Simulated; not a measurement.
C₆H₁₆Sn (`C[CH2][SnH]([CH2]C)[CH2]C`) at its PBE0-D4/def2-TZVP geometry, where that method's forces vanish. Charge 0, multiplicity 1. Sn: def2 effective core potential.

```tsv
atom	x (Å)	y (Å)	z (Å)
C1	2.5016	-1.4568	1.2053
C2	1.0936	-1.7613	0.7131
Sn3	-0.2247	-0.0558	0.7984
C4	0.6896	1.5757	-0.2775
C5	0.9234	1.2421	-1.7444
C6	-2.1275	-0.4991	-0.1162
C7	-3.0354	0.7172	-0.2317
H8	3.1510	-2.3363	1.1477
H9	2.9747	-0.6678	0.6140
H10	2.5015	-1.1225	2.2464
H11	1.1110	-2.1080	-0.3241
H12	0.6397	-2.5633	1.3011
H13	-0.4710	0.3947	2.4433
H14	1.6299	1.8236	0.2220
H15	0.0435	2.4515	-0.1736
H16	-0.0121	1.0068	-2.2602
H17	1.5813	0.3764	-1.8630
H18	1.3871	2.0747	-2.2829
H19	-1.9233	-0.9265	-1.1021
H20	-2.6046	-1.2878	0.4714
H21	-3.2608	1.1469	0.7483
H22	-2.5772	1.5082	-0.8320
H23	-3.9913	0.4673	-0.7032
```

(1) For each bond, give half the difference of the two atoms' forces along it (eV/Å; positive pushes the atoms apart) under PBE-D4, r2SCAN-D4, B3LYP-D4, ωB97M-V in def2-TZVPP. (Best estimate.)

## Answers

(1) Computed: 
```
   bond  length (Å)  PBE-D4  r2SCAN-D4  B3LYP-D4  ωB97M-V
  C1–C2       1.522   -0.02       0.11      0.18     0.25
  C1–H9       1.094    0.11      -0.03     -0.07    -0.07
 C1–H10       1.094    0.10      -0.04     -0.06    -0.08
 C2–Sn3       2.157    0.05       0.04      0.11    -0.06
 C2–H11       1.094    0.10      -0.04     -0.12    -0.08
 C2–H12       1.093    0.10      -0.04     -0.12    -0.08
 Sn3–C4       2.158    0.07       0.04      0.13    -0.06
 Sn3–C6       2.157    0.05       0.04      0.11    -0.06
Sn3–H13       1.723    0.04      -0.04     -0.06    -0.07
 C4–H14       1.093    0.09      -0.04     -0.12    -0.08
 C4–H15       1.093    0.09      -0.04     -0.12    -0.08
  C6–C7       1.522   -0.02       0.11      0.18     0.25
 C7–H21       1.094    0.10      -0.04     -0.06    -0.08
 C7–H23       1.095    0.12      -0.02     -0.07    -0.10
```

B3LYP here is the variant with VWN-RPA as its local correlation; programs differ in this.

Wall times of runs on this molecule (23 atoms): PBE-D4/def2-TZVPP single point, 3.8 s; PBE0-D4/def2-TZVPP single point, 4.3 s; B3LYP-D4/def2-TZVPP single point, 4.3 s; wB97M-V/def2-TZVPP single point, 5.5 s; B97M-V/def2-TZVPP single point, 6 s; PBE0-D4/def2-TZVP relaxation, 14 s. They ran on one NVIDIA H100 GPU, with 4 threads of AMD EPYC 7R13. The hosts and some GPUs were shared, and the program was a development build.
